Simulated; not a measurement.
All-electron atom: the bohrium ion Bh29+ in [Xe] 4f14 5d(3/2: 3, 5/2: 6) 5f(5/2: 1, 7/2: 0) (not the ground configuration). Method: Dirac Kohn-Sham, BLYP, spin-unpolarised, spherical densities, finite nucleus; Fermi nuclear charge, rms radius 5.97 fm (estimated from 0.836 A^(1/3) + 0.57 fm); computed with a radial shooting solver on a logarithmic mesh with Libxc functionals.

Normalised radial functions P(r) = r R(r) (large component), r in bohr:

r,4f7/2,5p1/2
0.001773,0.0000,0.1155
0.002327,0.0000,0.1443
0.00303,0.0000,0.1797
0.003946,0.0000,0.2243
0.005138,0.0001,0.2792
0.006744,0.0002,0.3466
0.008781,0.0005,0.4195
0.01143,0.0013,0.4909
0.01501,0.0035,0.5436
0.01954,0.0088,0.5428
0.02545,0.0214,0.4492
0.03314,0.0504,0.2256
0.04349,0.1151,-0.1393
0.05664,0.2412,-0.5310
0.07375,0.4673,-0.7517
0.09603,0.8230,-0.5564
0.126,1.3048,0.1329
0.1641,1.7690,0.8769
0.2137,2.0271,0.9854
0.2783,1.9023,0.1163
0.3653,1.3900,-1.1746
0.4756,0.7659,-1.7451
0.6193,0.2952,-1.3250
0.8129,0.0686,-0.5566
1.059,0.0091,-0.1287
1.378,0.0006,-0.0142
1.795,0.0000,-0.0006

4f7/2: eigenvalue -1568.6 eV, 0 radial nodes, <r> = 0.271 bohr, 90 % of the charge inside 0.412 bohr. 5p1/2: eigenvalue -1262.2 eV, 3 radial nodes at r = 0.0396, 0.121, 0.285 bohr, <r> = 0.491 bohr, 90 % of the charge inside 0.692 bohr.

Run time: the run behind this took 0.12 s of wall time on one thread (processor not recorded).
